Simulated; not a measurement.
Reactions of `CN(C)BN`.

Isolated molecules relaxed with PBE0-D4/def2-TZVP; ΔE leaves out vibrations. CBS: MP2 limit from def2 TZ/QZ plus the TZ coupled-cluster correction, frozen cores. This one scheme is used for every species. def2 core potentials past Kr. For Sn, W outer-core shells are correlated without core-valence functions, which leaves a few kJ/mol of doubt a bond. One conformer a species, not always the lowest.

Problem. Order these by ΔE at CCSD(T)/CBS, lowest first. (Best estimate.)
A. `CN(C)BN` + `OC[SiH2]F` → `NBOC[SiH2]F` + dimethylamine
B. `CN(C)BN` + SiH₄ → `CN(C)B[SiH3]` + NH₃
C. `CN(C)BN` + `[NH2][W]([OH])(=[S])=[S]` → `C[O][W]([NH2])(=[S])=[S]` + `CNBN`
D. `CN(C)BN` + HCl → `NBCl` + dimethylamine
E. `CN(C)BN` → `BN` + `C=NC`
F. `CN(C)BN` + `[OH][SnH2][SH]` → `C[O][SnH2][SH]` + `CNBN`

Solution. A (-18.9 kJ/mol), D (+9.8 kJ/mol), C (+19.8 kJ/mol), F (+40.5 kJ/mol), B (+96.1 kJ/mol), E (+207.9 kJ/mol).

Largest T1 diagnostic: 0.022, for `[NH2][W]([OH])(=[S])=[S]`.

Wall-clock times of runs on species here: PBE0-D4/def2-TZVP vibrational analysis (13 runs), 1.5 s to 3.5 min each. They ran on 2 to 8 threads of various AMD EPYC and Arm Neoverse processors (where recorded). Some shared hosts; development build.
